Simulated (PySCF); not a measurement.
**NMR parameters of [W(SH)(CO)5]-**

[W(SH)(CO)5]-, [C5HO5SW]-, point group C1.

Bonds: W1-S2 2.626 Å, W1-C4 1.985 Å, W1-C6 2.055 Å, W1-C8 2.053 Å, W1-C10 2.055 Å, W1-C12 2.055 Å, C4-O5 1.165 Å, C6-O7 1.152 Å, C8-O9 1.152 Å, C10-O11 1.151 Å, C12-O13 1.152 Å. S2 carries H3.

Total charge -1.

GIAO calculations in PySCF on the PBE0-D3(BJ)/def2-SVP structure: isolated species, scalar relativity only through the core potential, equivalent atoms averaged; basis pcSseg-1 (def2-TZVP on W).

**Question.** Give the isotropic shieldings (ppm) with B3LYP, PBE0.

**Answer.** 
```json
{"atoms": "S2", "environment": "sulfur bonded to W, H", "B3LYP": "910", "PBE0": "943"}
{"atoms": "O7/O9/O11/O13", "environment": "oxygen bonded to C", "B3LYP": "-69.2", "PBE0": "-67.7"}
{"atoms": "O5", "environment": "oxygen bonded to C", "B3LYP": "-63.2", "PBE0": "-59.2"}
{"atoms": "C4", "environment": "carbon bonded to O, W", "B3LYP": "-46.0", "PBE0": "-39.6"}
{"atoms": "C6/C8/C10/C12", "environment": "carbon bonded to O, W", "B3LYP": "-41.9", "PBE0": "-36.7"}
{"atoms": "H3", "environment": "hydrogen on a sulfur bonded to W", "B3LYP": "34.83", "PBE0": "34.51"}
{"atoms": "HOMO–LUMO gap (eV)", "environment": "–", "B3LYP": "3.32", "PBE0": "3.71"}
```

**Question.** And the chemical shifts, against references computed in the same way?

**Answer.** 
| atoms | nucleus, reference | B3LYP | PBE0 |
| --- | --- | --- | --- |
| S2 | $^{33}$S, CS2 | -424 | -447 |
| O7/O9/O11/O13 | $^{17}$O, H2O | 403.2 | 402.3 |
| O5 | $^{17}$O, H2O | 397.3 | 393.8 |
| C4 | $^{13}$C, TMS | 225.3 | 224.0 |
| C6/C8/C10/C12 | $^{13}$C, TMS | 221.1 | 221.1 |
| H3 | $^{1}$H, TMS | -3.45 | -3.24 |

**Question.** Which part of the shielding of S2 depends on the functional?

**Answer.** Diamagnetic: B3LYP 1056, PBE0 1056 ppm; paramagnetic: B3LYP -147, PBE0 -113 ppm. The diamagnetic part, set mainly by inner electrons, hardly moves; the paramagnetic part goes with low-lying magnetically allowed excitations and carries the spread.

W is described by an effective core potential, so it has no shielding of its own here; spin–orbit effects on the atoms bonded to it, which can be large, are absent, and the values of these neighbours are rough. Unscaled 17O shifts of doubly bonded oxygen tend to come out too high, by tens of ppm or more. Experimental scales use liquid or dissolved standards, which lie at an offset from isolated H2O (liquid H2O: subtract about 36 ppm).

Wall time of the runs with 13 atoms in the input: B3LYP/pcSseg-1 W:def2-TZVP NMR shielding, 1.7 min; PBE0/pcSseg-1 W:def2-TZVP NMR shielding, 2.8 min. They ran on one thread of Intel Xeon at 2.7 GHz. This isn't a like-for-like benchmark. The hosts were shared, so the times are rough.
